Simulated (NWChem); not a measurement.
Molecule: C$_{4}$H$_{14}$B$_{2}$; SMILES of its parts CBC.CBC

```xyz
20

B      0.0000     0.9123     0.0000
B      0.0000    -0.9123     0.0000
H      0.0000     0.0000     0.9824
C      1.3692     1.7182     0.0000
H      1.4147     2.3804    -0.8808
H      2.2766     1.0983     0.0000
H      1.4147     2.3804     0.8808
C     -1.3692     1.7182     0.0000
H     -1.4147     2.3804    -0.8808
H     -1.4147     2.3804     0.8808
H     -2.2766     1.0983     0.0000
H      0.0000     0.0000    -0.9824
C      1.3692    -1.7182     0.0000
H      1.4147    -2.3804    -0.8808
H      1.4147    -2.3804     0.8808
H      2.2766    -1.0983     0.0000
C     -1.3692    -1.7182     0.0000
H     -1.4147    -2.3804    -0.8808
H     -2.2766    -1.0983     0.0000
H     -1.4147    -2.3804     0.8808
```
Atoms are numbered in this order, from 1.

Computed with NWChem. Pople sets run with spherical d functions. STO-3G and 3-21G are far too small for this property and stand as cheap habits. All runs use the structure optimised with PBE0/def2-SVP. No frequency run checked for a minimum. Field at 589 nm.

```json
[
 {"level": "B3LYP/STO-3G", "isotropic polarisability (bohr³)": "39.2", "anisotropy (bohr³)": "18.8", "relative time": "1"},
 {"level": "B3LYP/6-31G*", "isotropic polarisability (bohr³)": "71.7", "anisotropy (bohr³)": "25.4", "relative time": "5"},
 {"level": "B3LYP/def2-SVP", "isotropic polarisability (bohr³)": "74.9", "anisotropy (bohr³)": "25.6", "relative time": "8"}
]
```

The last column is a rough cost ratio, cheapest run = 1.
